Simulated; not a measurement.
Consider the redistribution: `C[O][Y]([NH2])[NH2]` + `Cl[SiH2][SbH2]` → `C[O][Y]([NH2])[Cl]` + `N[SiH2][SbH2]`.

Computed with an electronic-structure code on PBE0-D4/def2-TZVP structures; ΔE is electronic, products minus reactants. CCSD(T)/CBS adds triple-zeta CCSD(T) − MP2 to the extrapolated MP2 energy (def2 sets, frozen cores). DFT in def2-TZVPP. def2 core potentials past Kr. For Sb, Y outer-core shells are correlated without core-valence functions, which leaves a few kJ/mol of doubt a bond. One conformer a species, not always the lowest.

(1) Is it downhill or uphill in electronic energy at CCSD(T)/CBS, and by how much? (Best estimate.)

(2) What do these levels give: LDA (SPW92), BLYP-D4, r2SCAN-D4, PBE0-D4, r2SCAN0-D4, PBE, PBE0, BHLYP, CCSD(T)/def2-TZVPP, MP2/def2-QZVPP, MP2/CBS(def2), CCSD/CBS(def2)? (Estimate.)

Largest T1 diagnostic among the species: 0.013.

Answers

(1) The program gave: Downhill: ΔE = -95.6 kJ/mol.

(2) Computed: LDA (SPW92) -92.1, BLYP-D4 -89.7, r2SCAN-D4 -96.9, PBE0-D4 -95.7, r2SCAN0-D4 -101.5, PBE -87.7, PBE0 -95.8, BHLYP -105.6, CCSD(T)/def2-TZVPP -95.7, MP2/def2-QZVPP -94.5, MP2/CBS(def2) -94.5, CCSD/CBS(def2) -98.2 kJ/mol.

In def2-TZVPP, CCSD(T) changes the Hartree–Fock value by +21.4 kJ/mol (the triples alone add +2.6 kJ/mol) and MP2 changes it by +22.5 kJ/mol. Leaving LDA and LC-ωPBE aside and taking each functional with its dispersion term where it has one, the values, not all of them listed here, spread over 17.4 kJ/mol, from BHLYP-D4 to PBE-D4. LDA lies −4.4 kJ/mol from PBE without D4.

Wall-clock times of runs on species here (7 to 12 atoms): BLYP-D4/def2-TZVPP single point (4 runs), 2.4 to 15 s each; BHLYP-D4/def2-TZVPP single point (4 runs), 3.6 to 20 s each; MP2/def2-QZVPP single point (4 runs), 17 to 82 s each; CCSD(T)/def2-TZVPP single point (4 runs), 82 s to 13 min each. They ran on 2 to 4 threads of AMD EPYC or Arm Neoverse V1 (where recorded). Some hosts were shared, so the times are rough. The program was a development build.
